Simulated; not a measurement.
Ligand exchange: CBr3Cl + C2H3FSn → CBr3F + C2H3ClSn

Species: CBr3Cl (tribromochloromethane) `ClC(Br)(Br)Br`, singlet; C2H3FSn `C#[C][SnH2][F]`, singlet; CBr3F (tribromofluoromethane) `FC(Br)(Br)Br`, singlet; C2H3ClSn `C#[C][SnH2][Cl]`, singlet. The partners trade Cl for F: C–Cl and Sn–F bonds give way to C–F and Sn–Cl.

Shapes, held fixed at every level: PBE0-D4/def2-TZVP. Programs: an electronic-structure code. Electronic energies: no zero-point or thermal term.

Estimate ΔE of this reaction.

The highest level, CCSD(T)/def2-TZVPP, gives ΔE = -44.9 kJ/mol; the levels span -82.8 to -43.6. The column of differences is taken from that level and isn't an error. No measured value is set beside it here. For atoms past krypton def2 sets carry core potentials with scalar relativity. Relativity is left out for Br. Outer-core shells of Br, Sn are correlated in most correlated rows, in sets that cover them unevenly.

```json
{"level": "HF/def2-SVP", "kind": "Hartree–Fock", "ΔE (kJ/mol)": "-82.8", "less CCSD(T)/def2-TZVPP": "-37.9"}
{"level": "HF/def2-TZVPP", "kind": "Hartree–Fock", "ΔE (kJ/mol)": "-68.6", "less CCSD(T)/def2-TZVPP": "-23.7"}
{"level": "B3LYP-D4/def2-TZVPP", "kind": "global hybrid", "ΔE (kJ/mol)": "-48.6", "less CCSD(T)/def2-TZVPP": "-3.7"}
{"level": "BHLYP-D4/def2-TZVPP", "kind": "global hybrid", "ΔE (kJ/mol)": "-54.6", "less CCSD(T)/def2-TZVPP": "-9.7"}
{"level": "wB97X-V/def2-TZVPP", "kind": "range-separated hybrid", "ΔE (kJ/mol)": "-50.3", "less CCSD(T)/def2-TZVPP": "-5.4"}
{"level": "B2PLYP/def2-TZVPP", "kind": "double hybrid", "ΔE (kJ/mol)": "-45.9", "less CCSD(T)/def2-TZVPP": "-1.0"}
{"level": "MP2/def2-SVP", "kind": "perturbation theory", "ΔE (kJ/mol)": "-43.6", "less CCSD(T)/def2-TZVPP": "+1.3"}
{"level": "CCSD(T)/def2-TZVPP", "kind": "coupled cluster or CI", "ΔE (kJ/mol)": "-44.9", "less CCSD(T)/def2-TZVPP": "0.0"}
```

Cost: 27 timed runs behind this (inputs of 5 to 7 atoms) took 3.6 s to 3.2 min of wall time each (median 10 s), on 2 to 4 threads of AMD EPYC 7R13 or Arm Neoverse V2 (where recorded), plus one NVIDIA H100 GPU for 4 of the runs. For example: BHLYP-D4/def2-TZVPP single point (4 runs), 3.6 to 7.5 s each on 2 to 4 threads; PBE0-D4/def2-TZVP vibrational analysis (3 runs), 59 s to 3.2 min each on 2 to 4 threads, plus one NVIDIA H100 GPU for one of the runs. Each time covers all that its run computed. Some hosts and some GPUs were shared with other jobs. The program was a development build.
